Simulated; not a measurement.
Results of a calculation; reference values are marked as such.
The tin ion Sn+, configuration [Kr] 4d10 5s1 5p2 (not the ground configuration).

Code: a radial shooting solver on a logarithmic mesh with Libxc functionals. Model: scalar-relativistic Kohn-Sham, SCAN, spin-polarised, spherical densities, finite nucleus; open shells are filled with parallel spins first (spin-orbit coupling, left out, can overturn this in heavy ions); meta-GGA in the generalised Kohn-Sham scheme; Fermi nuclear charge, rms radius 4.6519 fm.

Energy parts (Ry):
| part | energy |
|---|---|
| total | -12355.69739 |
| kinetic | 12900.28765 |
| electron-nucleus | -29843.82666 |
| Hartree | 4919.06558 |
| exchange-correlation | -331.22396 |

Orbitals (lengths in bohr, moments of r in powers of bohr):
\begin{tabular}{lrrr}
orbital & occ. & eigenvalue (Ry) & <r^2> \\ \hline
1s up & 1 & -2137.041 & 0.001143 \\
1s down & 1 & -2137.033 & 0.001143 \\
2s up & 1 & -324.4066 & 0.01855 \\
2s down & 1 & -324.4044 & 0.01855 \\
2p up & 3 & -291.0205 & 0.01467 \\
2p down & 3 & -291.0158 & 0.01467 \\
3s up & 1 & -63.65062 & 0.1310 \\
3s down & 1 & -63.64600 & 0.1310 \\
3p up & 3 & -52.64460 & 0.1320 \\
3p down & 3 & -52.63843 & 0.1320 \\
3d up & 5 & -35.76957 & 0.1175 \\
3d down & 5 & -35.76331 & 0.1175 \\
4s up & 1 & -10.80554 & 0.7602 \\
4s down & 1 & -10.79419 & 0.7609 \\
4p up & 3 & -7.46629 & 0.8990 \\
4p down & 3 & -7.45633 & 0.8951 \\
4d up & 5 & -2.63598 & 1.445 \\
4d down & 5 & -2.59700 & 1.380 \\
5s up & 1 & -1.49101 & 5.944 \\
5p up & 2 & -0.88870 & 8.723 \\
\end{tabular}

The highest occupied level is 5p up at -12.091 eV. The electron density at the nucleus is 1.964e+05 e/bohr^3 (large components only). Summed over all electrons, <r^2> = 46.77 bohr^2, which gives a Langevin (diamagnetic) susceptibility term of -37 x 10^-6 cm^3/mol. The spin density at the nucleus is 43.43 e/bohr^3 (1s 0.07, 2s 0.21, 3s 0.29, 4s 1.44, 5s 41.41).

Empty levels of this run are not shown, since the potential may be unsettled where no density lies.

Cost: the calculation behind this took 0.29 s (wall time) on one thread (processor not recorded).
